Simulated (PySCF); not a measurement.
**Vertical excitation energies**

Compound: C₈H₆N₂.
Atom-mapped SMILES: `[CH2:1]=[N:2][c:3]1[cH:4][cH:5][c:6]([C:7]#[N:8])[cH:9][cH:10]1` (hydrogens: H11, H12 on C1; H13 on C4; H14 on C5; H15 on C9; H16 on C10)

Theory: TDDFT CAM-B3LYP/def2-SVPD, vertical, gas phase, core orbitals frozen in the response (PySCF 2.14.0, density-fitted response routines). One conformer (not necessarily the lowest) at the GFN2-xTB geometry, without solvent, vibrations or thermal averaging. Torsions of this conformer, `[CH2:1]=[N:2][c:3]1[cH:4][cH:5][c:6]([C:7]#[N:8])[cH:9][cH:10]1`: C1–N2–C3–C4 55°.

Q: Predict the UV-vis stick spectrum at this level.

A: 

```tsv
state	E (eV)	λ (nm)	f	main configurations (H = HOMO, L = LUMO)
S1	4.19	296.1	0.123	H→L (66%), H-2→L (12%), H→L+2 (11%)
S2	5.01	247.3	0.0015	H→L+1 (56%), H-1→L (38%)
S3	5.49	225.9	0.360	H→L+2 (42%), H→L (26%), H-2→L (17%)
S4	6.14	202.0	0.186	H-1→L (53%), H→L+1 (32%)
S5	6.16	201.2	0.039	H-2→L (53%), H→L+2 (29%)
S6	6.74	183.9	0.0004	H-3→L (67%), H-3→L+2 (15%)
S7	6.80	182.3	0.071	H→L+3 (75%), H-1→L+1 (15%)
S8	6.90	179.7	0.574	H-1→L+1 (70%), H→L+3 (15%)
```

Triplets, Tamm–Dancoff:

```tsv
state	E (eV)	λ (nm)	main configurations (H = HOMO, L = LUMO)
T1	3.22	384.6	H→L (87%)
T2	4.06	305.7	H→L+2 (43%), H-2→L (35%)
T3	4.47	277.3	H→L+1 (69%), H-1→L (22%)
```

The lowest singlet lies at 4.19 eV (296 nm, ultraviolet) and is of moderate strength; its leading configuration is HOMO→LUMO (66%). The most intense listed level is S8 at 6.90 eV (180 nm, f = 0.574), 2.71 eV above S1. It is the last of those listed, so stronger ones may follow. Löwdin shares by element: HOMO carbon 36% or more, nitrogen 22% or more (atoms not listed hold the other 42%); LUMO carbon 40% or more, nitrogen 15% or more (atoms not listed hold the other 45%). Weighted by f, the mean energy of these states is 6.15 eV. Of the 8 states listed, 6 reach f = 0.01 and 1 stays under 0.0005. The oscillator strengths of these states sum to 1.355; summed over the whole spectrum of an exact calculation they would give the number of electrons, 68 (Thomas–Reiche–Kuhn). Only the lowest 8 singlets were computed, as vertical energies without vibronic structure.

The run took 56 s wall on Arm Neoverse V2, one thread, no GPU (shared host).
